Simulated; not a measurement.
The californium ion Cf62+, configuration [Kr].

Calculated with a radial shooting solver on a logarithmic mesh with Libxc functionals: Dirac Kohn-Sham, exchange-only PBE, spin-unpolarised, spherical densities, finite nucleus; Fermi nuclear charge, rms radius 5.84 fm (estimated from 0.836 A^(1/3) + 0.57 fm).

Energy parts (eV):
part                   energy
total              -812630.90
kinetic            1053869.88
electron-nucleus  -1993925.52
Hartree             137887.06
exchange            -10462.33

Orbitals (lengths in bohr, moments of r in powers of bohr; <r^-3> diverges for s and p1/2; r(max) is where P^2 peaks; r(90%) holds 90 % of the orbital's charge):
1s1/2: occ. 2; eigenvalue (eV) -138851.7; r(max) 0.007214; r(90%) 0.0231
2s1/2: occ. 2; eigenvalue (eV) -29586.11; r(max) 0.04396; r(90%) 0.0813
2p1/2: occ. 2; eigenvalue (eV) -28762.05; r(max) 0.03074; r(90%) 0.0699
2p3/2: occ. 4; eigenvalue (eV) -23486.11; <r^-3> 44690; r(max) 0.04046; r(90%) 0.0846
3s1/2: occ. 2; eigenvalue (eV) -10229.55; r(max) 0.1237; r(90%) 0.195
3p1/2: occ. 2; eigenvalue (eV) -9859.335; r(max) 0.1139; r(90%) 0.186
3p3/2: occ. 4; eigenvalue (eV) -8580.392; <r^-3> 11880; r(max) 0.1325; r(90%) 0.212
3d3/2: occ. 4; eigenvalue (eV) -8015.868; <r^-3> 2131; r(max) 0.1011; r(90%) 0.188
3d5/2: occ. 6; eigenvalue (eV) -7762.734; <r^-3> 1580; r(max) 0.1059; r(90%) 0.195
4s1/2: occ. 2; eigenvalue (eV) -4896.937; r(max) 0.2617; r(90%) 0.375
4p1/2: occ. 2; eigenvalue (eV) -4730.477; r(max) 0.2556; r(90%) 0.371
4p3/2: occ. 4; eigenvalue (eV) -4293.690; <r^-3> 4246; r(max) 0.2845; r(90%) 0.407
4d3/2: occ. 0; eigenvalue (eV) -4045.587; <r^-3> 767.1; r(max) 0.2667; r(90%) 0.395
4d5/2: occ. 0; eigenvalue (eV) -3957.865; <r^-3> 558.9; r(max) 0.2742; r(90%) 0.405
5s1/2: occ. 0; eigenvalue (eV) -2860.552; r(max) 0.4633; r(90%) 0.620

The highest occupied level is 4p3/2 at -4293.7 eV. The density falls to 0.001 e/bohr^3 at r = 0.74 bohr. For comparison, the ionisation energy in NIST's Atomic Spectra Database is 4329 eV (theoretical). In exact Kohn-Sham theory the highest level is minus the ionisation energy, but local and semilocal functionals leave it too shallow, through self-interaction and a potential that decays too fast; potentials with the right tail come closer. The electron density at the nucleus is 1.028e+07 e/bohr^3.

Run time: the run behind this took 0.09 s of wall time on one thread (processor not recorded).
